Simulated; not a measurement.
Reactions of CH6ClNOSi (`NCO[SiH2]Cl`).

Gas-phase electronic energies from the program, PBE0-D4/def2-TZVP geometries. CBS: MP2 limit from def2 TZ/QZ plus the TZ coupled-cluster correction, frozen cores. This one scheme is used for every species, atoms too. DFT in def2-TZVPP. Open shells (•) are unrestricted, without spin–orbit coupling. Spin–orbit coupling would lower the free atoms: a little for C, Cl, O, Si. def2 core potentials past Kr. Bonds to In are less sure, by a few kJ/mol each and by 10 to 20 or more in all where they break to atoms, as the def2 sets lack core-valence functions. Each species was taken in one conformer, which may not be the lowest.

```tsv
reaction	CCSD(T)/CBS(def2) (kJ/mol)
`NCO[SiH2]Cl` → `N[SiH](O)CCl`	-32
`NCO[SiH2]Cl` → `C[Si](N)(O)Cl`	-222
`NCO[SiH2]Cl` + CH₄ → `CCO[SiH2]Cl` + NH₃	-8
`NCO[SiH2]Cl` + H₂ → `CO[SiH2]Cl` + NH₃	-62
`NCO[SiH2]Cl` + H₂ → `NCO[SiH3]` + HCl	?
`NCO[SiH2]Cl` → C• + Cl• + 6 H• + N• + O• + Si•	?
`NCO[SiH2]Cl` + `C=[CH][InH2]` → `NCO[SiH3]` + `C=[CH][InH][Cl]`	-30
```

(1) Fill in the missing values. (Estimate.)

Largest T1 diagnostic: 0.013, for `C=[CH][InH2]`.

## Answers

(1) Computed: `NCO[SiH2]Cl` + H₂ → `NCO[SiH3]` + HCl: +93.7 kJ/mol; `NCO[SiH2]Cl` → C• + Cl• + 6 H• + N• + O• + Si•: +3930.2 kJ/mol.

Wall times of runs on species here (2 to 12 atoms): PBE0-D4/def2-TZVPP single point (12 runs), 0.05 to 6 s each; PBE0-D4/def2-TZVP vibrational analysis (10 runs), 0.15 s to 5.1 min each. They ran on 2 to 4 threads of various AMD EPYC and Arm Neoverse processors (where recorded). Some hosts were shared, so the times are rough. The program was a development build.
